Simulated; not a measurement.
Reactions of `N[Si](N)(O)[SiH3]`.

Program: an electronic-structure code. Geometries: PBE0-D4/def2-TZVP. ΔE: electronic, gas phase. CCSD(T)/CBS adds triple-zeta CCSD(T) − MP2 to the extrapolated MP2 energy (def2 sets, frozen cores). This one scheme is used for every species. DFT in def2-TZVPP. One conformer a species, not always the lowest.

| reaction | r2SCAN-D4 (kJ/mol) | PBE0-D4 (kJ/mol) |
| --- | --- | --- |
| `N[Si](N)(O)[SiH3]` + CH₃OH → `CO[Si](N)(O)[SiH3]` + NH₃ | -50 | -45 |
| `N[Si](N)(O)[SiH3]` + H₂O → `N[Si](N)(O)O` + SiH₄ | -127 | -113 |
| `N[Si](N)(O)[SiH3]` + `NC(=O)S` → `O=C(S)N[SiH3]` + `N[SiH](N)O` | -54 | -45 |
| `N[Si](N)(O)[SiH3]` + `[AlH3]` → `N[Si](N)([AlH2])[SiH3]` + H₂O | 126 | 112 |
| `N[Si](N)(O)[SiH3]` → `N[SiH](N)O[SiH3]` | -107 | -96 |
| `N[Si](N)(O)[SiH3]` + `[SiH3][SiH2][SiH3]` → `[SiH3][SiH2][SiH2][SiH3]` + `N[SiH](N)O` | -18 | -18 |
| `N[Si](N)(O)[SiH3]` + SiH₄ → `N[Si](N)([SiH3])[SiH3]` + H₂O | 120 | 106 |
| `N[Si](N)(O)[SiH3]` + `[AlH3]` → `N[Si](O)([AlH2])[SiH3]` + NH₃ | 78 | 67 |
| `N[Si](N)(O)[SiH3]` + `C=C[SiH2]O` → `C=C[SiH2]O[SiH3]` + `N[SiH](N)O` | -107 | -96 |
| `N[Si](N)(O)[SiH3]` + `C=C` → `C=C[Si](N)(O)[SiH3]` + NH₃ | 61 | 57 |

(1) Give the CCSD(T)/CBS values in the same order. (An estimate is asked.)

Largest T1 diagnostic: 0.015, for `NC(=O)S`.

Results:

(1) The program gave: -48, -126, -64, 125, -114, -19, 120, 80, -116, 61 kJ/mol.

Wall times of runs on species here (3 to 15 atoms): PBE0-D4/def2-TZVPP single point (21 runs), 0.2 to 8 s each on 2 to 4 threads, plus one NVIDIA H100 GPU for 5 of the runs; PBE0-D4/def2-TZVP vibrational analysis (13 runs), 0.8 s to 4 min each on 2 to 4 threads. They ran on various AMD EPYC, Arm Neoverse and Intel Xeon processors (where recorded). Some hosts and some GPUs were shared, and the program was a development build.
